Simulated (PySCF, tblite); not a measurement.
Compound: C3H9FSeSi2.
SMILES: `[SiH2]([SeH])[C@]1(F)[SiH2]CC1`

Jobs on this species (16 atoms, 98 electrons) with PySCF (density fitting) and tblite. Hardware of each: Intel Xeon 6975P-C, one thread (shared host). Times come from a shared host and carry two figures at best.

```json
{"level and settings": "PBE0/pcSseg-1", "work": "shieldings, ring-centre shieldings, charges and field gradients", "basis functions": "202", "SCF cycles": "?", "wall time": "?"}
{"level and settings": "GFN2-xTB", "work": "L-BFGS relaxation", "basis functions": "–", "SCF cycles": "–", "wall time": "–"}
{"level and settings": "GFN2-xTB", "work": "Hessian by finite differences", "basis functions": "–", "SCF cycles": "–", "wall time": "–"}
{"level and settings": "CAM-B3LYP/def2-SVPD", "work": "8 singlets by full TDDFT, 3 Tamm–Dancoff triplets, polarisability, density and orbital grids written", "basis functions": "244", "SCF cycles": "11", "wall time": "58 s"}
```

Q: Fill in the missing figures.

A: 
- PBE0/pcSseg-1; shieldings, ring-centre shieldings, charges and field gradients: 29 s, 12 SCF cycles
